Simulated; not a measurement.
# Energy profile

The step: CH₃BF₂ ([CH3][B]([F])[F]) + C₂H₂ (C#C) → C₃H₅BF₂ ([CH3][CH][CH][B]([F])[F]); bonds formed: B1–C5, C2–C6; bonds broken: B1–C2 (atoms numbered as in the saddle structure below).

B1  (-0.433, -0.578, -0.400)
C2  (0.922, 0.477, -0.631)
F3  (-1.357, -0.219, -1.356)
F4  (0.061, -1.858, -0.521)
C5  (-1.126, -0.403, 1.122)
C6  (-0.191, 0.416, 1.141)
H7  (1.032, 0.059, -1.640)
H8  (1.842, 0.273, -0.087)
H9  (0.741, 1.545, -0.735)
H10  (-1.960, -0.886, 1.591)
H11  (0.468, 1.176, 1.515)
(Å)

Electronic energies by CCSD(T) at an estimated basis limit (MP2 extrapolated from triple and quadruple zeta, plus CCSD(T) − MP2 in triple zeta), on PBE0-D4/def2-TZVP structures; C3H5BF2, singlet; no counterpoise correction. Basis: def2-TZVPP and def2-QZVPP; cores frozen in the correlated methods. Extrapolation: Hartree–Fock as exp(−7.88 √X), correlation as X^−2.97.

Question: Give the profile in kcal/mol, counted from the separated reactants. (Judge from chemistry; the value comes from the calculation.)

Answer: By the calculation:
```csv
point,kcal/mol
"separated: CH3BF2 (linked as [CH3][B]([F])[F]; B1, C2, F3, F4, H7, H8, H9; singlet) + C2H2 (linked as [CH][CH]; C5, C6, H10, H11; singlet)",0.00
start structure,-2.35
saddle,40.68
end structure,-38.94
```

T1 diagnostic: at most 0.016. The start structure is not quite a true minimum (one mode of 27i cm⁻¹).

For scale, one of the runs: CCSD(T)/def2-TZVPP, 256 basis functions, launched by `dft run in.yaml --threads 8 --pin off --events-out ev --progress --plain --max-ram 19148MiB`. The run took 78 s on 8 CPU threads of an Intel Xeon Platinum 8259CL (shared host), with 6.5 GiB of host memory at its peak.
